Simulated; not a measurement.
System: Sc$_{2}$Cl$_{6}$, charge 0, multiplicity 1. SMILES: [Cl][Sc]([Cl])[Cl].[Cl][Sc]([Cl])[Cl]
Coordinates optimised at B3LYP-D3(BJ)/def2-TZVP:
```
Cl
Sc 1 2.4795
Cl 2 2.2693 1 112.13
Cl 2 2.2693 3 116.72 1 131.29
Sc 1 2.4795 2 91.78 3 -113.21
Cl 5 2.2693 1 112.13 2 -113.21
Cl 5 2.2693 6 116.72 1 131.29
Cl 5 2.4795 6 112.13 7 131.29
```
Charge 0, spin multiplicity 1.

Wanted: vertical electron affinity (to the doublet state of charge -1; a negative value means that the extra electron is unbound and the number depends on the basis; each state is the SCF solution reached for its spin; for the doublet the Hartree-Fock reference is unstable and T1 is 0.013), in eV. Correlated levels leave the core frozen unless marked. Open shells are spin-unrestricted. No spin-orbit coupling. The frozen core is the preceding noble-gas configuration, with the filled d and f shells of earlier blocks. Non-relativistic. Anions need diffuse functions: def2-D sets add few.  The program attaches cautions to a run behind CCSD/def2-SVPD: other roots. The program attaches cautions to a run behind CCSD(T)/def2-SVPD: other roots. The program attaches cautions to a run behind CCSD(T)/def2-TZVPPD: other roots.

| level | program | vertical electron affinity (eV) |
|---|---|---|
| HF/def2-QZVPPD | unnamed code | 1.08 |
| SVWN5/def2-TZVPD | unnamed code | 2.42 |
| PBE/def2-TZVPD | unnamed code | 2.21 |
| r2SCAN/def2-TZVPD | unnamed code | 2.23 |
| B3LYP/def2-TZVPD | unnamed code | 2.24 |
| PBE0/def2-TZVPD | unnamed code | 2.18 |
| BHLYP/def2-TZVPD | unnamed code | 1.98 |
| CAM-B3LYP/def2-TZVPD | unnamed code | 2.17 |
| wB97M-V/def2-TZVPD | unnamed code | 1.96 |
| wB97X/def2-TZVPD | unnamed code | 2.01 |
| B2PLYP/def2-TZVPD | unnamed code | 1.97 |
| CCSD/def2-SVPD | unnamed code | 1.67 |
| CCSD(T)/def2-SVPD | unnamed code | 1.70 |
| CCSD(T)/def2-TZVPPD | unnamed code | 1.59 |
